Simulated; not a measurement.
All-electron atom: B III in 1s1.75 2s1.25 (fractional occupations, a model configuration). All-electron calculation, scalar-relativistic Kohn-Sham, exchange-only PBE, spin-polarised, spherical densities, finite nucleus; open shells are filled with parallel spins first; Fermi nuclear charge, rms radius 2.406 fm. Program: a radial shooting solver on a logarithmic mesh with Libxc functionals.

Local quantities along the radius. ELF = 1/(1 + alpha^2) is the electron localisation function; alpha = (tau - tau_W)/tau_unif compares the Pauli kinetic energy density with that of the uniform gas (summed over spins); r v_xc is r times the local exchange-correlation potential of spin up (hartree bohr); s = |grad rho|/(2 (3 pi^2)^(1/3) rho^(4/3)) is the reduced gradient; -r V(r) is the screened charge that the Kohn-Sham potential of spin up presents (atomic units). tau is taken from the large components.

r (bohr)    ELF       alpha    r v_xc       s  -r V(r)
0.01363   1.000   2.422e-06  -0.09232  0.4251    4.964
0.01501   1.000   2.970e-06  -0.09758  0.4267    4.957
0.01665   1.000   3.712e-06   -0.1038  0.4286    4.947
0.01833   1.000   4.572e-06   -0.1101  0.4307    4.938
0.02034   1.000   5.744e-06   -0.1176  0.4332    4.927
0.02239   1.000   7.109e-06   -0.1250  0.4358    4.915
0.02484   1.000   8.984e-06   -0.1338  0.4390    4.902
0.02735   1.000  0.00001119   -0.1427  0.4424    4.888
0.03035   1.000  0.00001424   -0.1531  0.4465    4.871
0.0334    1.000  0.00001785   -0.1634  0.4507    4.853
0.03706   1.000  0.00002290   -0.1756  0.4559    4.832
0.04113   1.000  0.00002953   -0.1886  0.4617    4.809
0.04527   1.000  0.00003752   -0.2016  0.4678    4.785
0.05023   1.000  0.00004892   -0.2166  0.4751    4.757
0.05529   1.000  0.00006285   -0.2313  0.4827    4.728
0.06135   1.000  0.00008303   -0.2482  0.4920    4.694
0.06753   1.000   0.0001081   -0.2646  0.5016    4.659
0.07494   1.000   0.0001452   -0.2833  0.5134    4.618
0.08249   1.000   0.0001921   -0.3013  0.5257    4.577
0.09153   1.000   0.0002630   -0.3215  0.5408    4.528
0.1007    1.000   0.0003552   -0.3405  0.5566    4.479
0.1118    1.000   0.0004980   -0.3614  0.5761    4.422
0.1231    1.000   0.0006889   -0.3807  0.5967    4.366
0.1365    1.000   0.0009943   -0.4013  0.6223    4.301
0.1515    1.000    0.001460   -0.4212  0.6521    4.232
0.1668    1.000    0.002119   -0.4384  0.6838    4.166
0.1851    1.000    0.003238   -0.4553  0.7238    4.090
0.2037    1.000    0.004891   -0.4688  0.7671    4.017
0.226     1.000    0.007843   -0.4805  0.8222    3.936
0.2488    1.000     0.01245   -0.4878  0.8824    3.859
0.2761    1.000     0.02118   -0.4913  0.9600    3.773
0.3039    0.999     0.03569   -0.4900   1.045    3.692
0.3372    0.996     0.06518   -0.4834   1.156    3.603
0.3712    0.986      0.1178   -0.4732   1.278    3.521
0.4118    0.949      0.2323   -0.4593   1.432    3.432
0.457     0.816      0.4742   -0.4458   1.606    3.347
0.503     0.536      0.9303   -0.4377   1.770    3.276
0.5582    0.219       1.891   -0.4370   1.907    3.209
0.6144    0.082       3.347   -0.4432   1.921    3.154
0.6817    0.037       5.090   -0.4315   1.715    3.076
0.7504    0.031       5.634   -0.3590   1.316    2.942
0.8327    0.049       4.411   -0.3304  0.8383    2.846
0.9166    0.123       2.669   -0.4133  0.5552    2.865
1.017     0.380       1.276   -0.5036  0.4666    2.886
1.119     0.744      0.5870   -0.5537  0.5199    2.874
1.242     0.945      0.2418   -0.5786  0.6523    2.834
1.367     0.989      0.1048   -0.5823  0.8111    2.784
1.517     0.998     0.04189   -0.5702   1.013    2.719
1.684     1.000     0.01653   -0.5444   1.252    2.650
1.853     1.000    0.006881   -0.5124   1.519    2.585
2.056     1.000    0.002585   -0.4761   1.882    2.522
2.263     1.000    0.001009   -0.4494   2.318    2.478
2.511     1.000   0.0003459   -0.4332   2.958    2.449
2.765     1.000   0.0001217   -0.4262   3.787    2.434
3.068     1.000  0.00003663   -0.4119   5.095    2.416
3.377     1.000  0.00001127   -0.3794   6.911    2.381
3.747     1.000   2.890e-06   -0.3215   9.973    2.322
4.124     1.000   7.543e-07   -0.2567   14.52    2.257
4.576     1.000   1.580e-07   -0.1872   22.78    2.187
5.037     1.000   3.329e-08   -0.1317   36.08    2.132
5.589     1.000   5.344e-09  -0.08438   62.64    2.084

On this mesh the ELF has minima near r = 0.75 bohr, which separate the shells.

Cost: the calculation behind this needed 0.19 s of wall time on one thread (processor not recorded).
